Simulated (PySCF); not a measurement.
OSe, triplet, geometry from GFN2-xTB.

The PySCF input:
```python
from pyscf import gto, scf, dft, solvent

mol = gto.Mole()
mol.atom = '''
    O    -0.000000   -0.000000   -1.298509
    Se    0.000000    0.000000    0.305532
'''
mol.basis = 'cc-pvdz'
mol.charge = 0
mol.spin = 2
mol.verbose = 4
mol.build()

mf = dft.UKS(mol)
mf.xc = 'pbe0'
mf = mf.PCM()
mf.with_solvent.method = 'IEF-PCM'
mf.with_solvent.eps = 7.4257
mf.kernel()
```

Question: What does this run give for the <S^2>, total energy?

Answer: 
```yaml
"<S^2>": 2.007
total_energy: -2476.3256 Eh
```

These values belong to the state on which the SCF converged, which isn't shown to be the lowest.
